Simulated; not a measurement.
Ideal-gas functions of FGeH4In, SMILES `[F][InH][GeH3]` at 800 K and 1 bar, from a frequency run at PBE0-D4/def2-TZVP.

Molar mass 210.46 g/mol, point group C1 (symmetry number 1), electronic degeneracy 1, moments of inertia 58.311, 378.051, 430.094 u Å². Harmonic wavenumbers (cm⁻¹, unscaled): 16, 88, 216, 323, 423, 447, 495, 572, 775, 879, 882, 1836, 2142, 2152, 2165.

Use S(trans) = R[1.5 ln M + 2.5 ln T − 1.1517]; rotational temperatures θ = 24.2544 K / I; S(rot) = R[ln(√π/σ · √(T³/θAθBθC)) + 1.5]; for each mode x = 1.438777 ν̃/T, S = R[x/(eˣ − 1) − ln(1 − e⁻ˣ)] and H = RT x/(eˣ − 1); 1 cm⁻¹ = 0.0119627 kJ/mol; R = 8.31446 J/(mol·K).

**Question.** By hand: the entropy, in J/(mol·K).

**Answer.** Translation 196.1. Rotation: θ = 0.4159, 0.0642, 0.0564 K, giving 127.6. Vibration, mode by mode: 37.82, 23.65, 16.23, 12.95, 10.79, 10.35, 9.55, 8.44, 6.20, 5.32, 5.30, 1.36, 0.87, 0.86, 0.84, in all 150.5. Electronic 0.0. Sum 474.2 J/(mol·K).

**Question.** By hand: H − E and G − E in kJ/mol, counted from the electronic energy.

**Answer.** Zero-point energy ½ × 13411 × 0.0119627 = 80.2; thermal vibration 50.7; translation, rotation and pV give 4 RT = 26.6. H − E = 157.5 kJ/mol, and G − E = 157.5 − 800 × 474.2/1000 = -221.9 kJ/mol.

Vibration gives 32 % of the entropy, 61.5 J/(mol·K) of it from the modes under 150 cm⁻¹: soft modes count most, and the harmonic formula is weakest for them. The sum counts one conformer and one mirror image; others add a mixing term.

Wall times of runs on this molecule (7 atoms): PBE0-D4/def2-TZVP relaxation, 1.7 min; PBE0-D4/def2-TZVP vibrational analysis, 3.1 min. They ran on 2 threads (processor not recorded). The program was a development build.
